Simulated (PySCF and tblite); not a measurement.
The numbers below are computed, except where a source is named.
System: C₇H₅NO, numbered as in [CH:1]#[C:2][c:3]1[n:4][o:5][cH:6][c:7]1[CH:8]=[CH2:9].

Two runs for the rotation about the C7–C8 bond (torsion C3–C7–C8–C9 from 180° to 360°, rising) on the same GFN2-xTB geometries. The first, PBE0/pcSseg-1 + D3(BJ), gave a barrier of 3.3 kcal/mol. The second was started with:

```json
{"job": {"kind": "nmr", "xc": "PBE0", "basis": "pcSseg-1", "grid": 0, "pop": false}, "charge": 0, "multiplicity": 1}
```

```
final grid: 12856 points
cycle   1  E = -398.9479442650  dE =  1.793e+00  |g| = 4.882e-01  |ddm| = 3.977e+00
cycle   2  E = -398.9368464735  dE =  1.110e-02  |g| = 5.361e-01  |ddm| = 9.836e-01
cycle   3  E = -398.9979740010  dE = -6.113e-02  |g| = 1.361e-01  |ddm| = 5.056e-01
cycle   4  E = -399.0011619694  dE = -3.188e-03  |g| = 7.057e-02  |ddm| = 1.492e-01
cycle   5  E = -399.0023042825  dE = -1.142e-03  |g| = 1.800e-02  |ddm| = 6.449e-02
cycle   6  E = -399.0023765495  dE = -7.227e-05  |g| = 4.944e-03  |ddm| = 1.865e-02
cycle   7  E = -399.0023818652  dE = -5.316e-06  |g| = 1.665e-03  |ddm| = 5.546e-03
cycle   8  E = -399.0023824507  dE = -5.855e-07  |g| = 5.338e-04  |ddm| = 1.767e-03
cycle   9  E = -399.0023825151  dE = -6.442e-08  |g| = 1.771e-04  |ddm| = 6.536e-04
cycle  10  E = -399.0023825217  dE = -6.593e-09  |g| = 6.024e-05  |ddm| = 2.197e-04
cycle  11  E = -399.0023825225  dE = -7.914e-10  |g| = 2.554e-05  |ddm| = 6.772e-05
converged SCF energy = -399.0023825225
```

**Question.** What is wrong with the second run, and what did it give?

**Answer.** Its fault: integration grid far too coarse. It ran through; the barrier from its energies is 3.7 kcal/mol, off by 0.4.

Of two timed runs behind this (inputs of 14 atoms), the shorter took 59 s of wall time and the longer 81 s, on one thread of Arm Neoverse V2. The hosts were shared with other jobs, which can slow a run.
